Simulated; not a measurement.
Reactions of H7NOSiSn (`[OH][SnH2][NH][SiH3]`).

Calculated with an electronic-structure code (gas phase, PBE0-D4/def2-TZVP geometries, no zero-point term in ΔE). CBS: MP2 limit from def2 TZ/QZ plus the TZ coupled-cluster correction, frozen cores. This one scheme is used for every species. DFT in def2-TZVPP. def2 core potentials past Kr. For In, Se, Sn outer-core shells are correlated without core-valence functions, which leaves a few kJ/mol of doubt a bond. Scalar relativity is left out up to krypton. One conformer a species, not always the lowest.

```tsv
reaction	ωB97M-V (kcal/mol)	MP2/CBS(def2) (kcal/mol)
`[OH][SnH2][NH][SiH3]` + `[OH][In]([OH])[OH]` → `[OH][In]([OH])[O][SiH3]` + `[NH2][SnH2][OH]`	-8.1	-8.1
`[OH][SnH2][NH][SiH3]` + `N=C(O)F` → `O/C(F)=N/[SiH3]` + `[NH2][SnH2][OH]`	3.4	3.6
`[OH][SnH2][NH][SiH3]` + H₂S → `[OH][SnH2][SH]` + `N[SiH3]`	-12.3	-11.8
`[OH][SnH2][NH][SiH3]` + `[OH][In]([OH])[Cl]` → `[OH][In]([Cl])[O][SiH3]` + `[NH2][SnH2][OH]`	-7.7	-7.8
`[OH][SnH2][NH][SiH3]` + H₂Se → `[OH][SnH2][SeH]` + `N[SiH3]`	-16.1	-16.6
`[OH][SnH2][NH][SiH3]` + H₂ → `[OH][SnH3]` + `N[SiH3]`	-0.7	3.9
`[OH][SnH2][NH][SiH3]` + `BO[SiH2]SC` → `BO[SiH2]S[SiH3]` + `C[NH][SnH2][OH]`	6.4	6.8
`[OH][SnH2][NH][SiH3]` + `[F][AlH][SH]` → `[F][AlH][S][SiH3]` + `[NH2][SnH2][OH]`	1.1	0.7
`[OH][SnH2][NH][SiH3]` + `CB(O)S` → `CB(S)O[SiH3]` + `[NH2][SnH2][OH]`	-4.5	-4.4
`[OH][SnH2][NH][SiH3]` + NH₃ → `[NH2][SnH2][OH]` + `N[SiH3]`	5.1	6.2
```

Problem. Give the CCSD(T)/CBS values in the same order. (Best estimate.)

Solution. The program gave: -8.5, 4.0, -11.2, -8.2, -15.8, 1.9, 6.6, 1.2, -4.6, 6.0 kcal/mol.

Largest T1 diagnostic: 0.017, for `[OH][In]([OH])[OH]`.

Wall-clock times of runs on species here (2 to 12 atoms): PBE0-D4/def2-TZVPP single point (23 runs), 0.05 to 6.5 s each; wB97M-V/def2-TZVPP single point (23 runs), 0.15 to 22 s each; PBE0-D4/def2-TZVP relaxation (23 runs), 0.15 s to 3.7 min each; PBE0-D4/def2-TZVP vibrational analysis (18 runs), 0.15 s to 4.6 min each. They ran on 2 to 4 threads of various AMD EPYC and Arm Neoverse processors (where recorded). Some hosts were shared, so the times are rough. The program was a development build.
